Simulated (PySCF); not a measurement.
Isomers of C7H10F3N, one GFN2-xTB conformer each. Single-point energies are computed at PBE0/pcSseg-1 (PySCF, gas phase, no added dispersion term), electronic only.

```
                      SMILES  GFN2-xTB relative energy (kcal/mol)
       C=NC(C)(C)CC(F)=C(F)F                                 43.5
CC[C@@](F)(C(F)F)[C@H](C)C#N                                 29.5
          FC(F)(F)CN=C1CCCC1                                  0.0
```

Conformers: `[CH2:1]=[N:2][C:3]([CH3:4])([CH3:5])[CH2:6][C:7]([F:8])=[C:9]([F:10])[F:11]` with C1–N2–C3–C4 -6°, N2–C3–C6–C7 -69°, C3–C6–C7–F8 -89°; `[CH3:1][CH2:2][C@@:3]([F:4])([CH:5]([F:6])[F:7])[C@H:8]([CH3:9])[C:10]#[N:11]` with C1–C2–C3–F4 -59°, C2–C3–C5–F6 158°, C2–C3–C8–C9 -71°; `[F:1][C:2]([F:3])([F:4])[CH2:5][N:6]=[C:7]1[CH2:8][CH2:9][CH2:10][CH2:11]1` with C2–C5–N6–C7 95°, N6–C7–C8–C9 -174°, C7–C8–C9–C10 -29°, C8–C9–C10–C11 38°, C9–C10–C11–C7 -33°.

**Question.** What does PBE0/pcSseg-1 give for the same structures?

**Answer.** 
| SMILES | PBE0/pcSseg-1 E (Eh) | PBE0/pcSseg-1 (kcal/mol) | GFN2-xTB (kcal/mol) | point group |
| --- | --- | --- | --- | --- |
| FC(F)(F)CN=C1CCCC1 | -626.32008 | 0.0 | 0.0 | C1 |
| CC[C@@](F)(C(F)F)[C@H](C)C#N | -626.29709 | 14.4 | 29.5 | C1 |
| C=NC(C)(C)CC(F)=C(F)F | -626.24521 | 47.0 | 43.5 | C1 |

Both levels put the same isomer lowest; measured from each level's own lowest isomer, the values differ by up to 15.1 kcal/mol (CC[C@@](F)(C(F)F)[C@H](C)C#N: 29.5 against 14.4). As drawn, the highest has a C=C bond outside aromatic rings, which the lowest lacks.

**Question.** Which frontier levels, dipoles and rotational constants go with these structures?

**Answer.** 
```tsv
SMILES	HOMO (eV, PBE0/pcSseg-1)	LUMO (eV)	dipole (D)	A, B, C (MHz)
FC(F)(F)CN=C1CCCC1	-7.13	-0.37	3.32	2635, 566.0, 531.7
CC[C@@](F)(C(F)F)[C@H](C)C#N	-9.12	0.70	5.31	1521, 905.8, 819.3
C=NC(C)(C)CC(F)=C(F)F	-7.13	-0.31	1.98	1624, 799.8, 683.0
```

Time and hardware: 3 timed runs behind this (PBE0/pcSseg-1 NMR shielding; inputs of 21 atoms) took 44 to 55 s of wall time each, on one thread (processor not recorded).
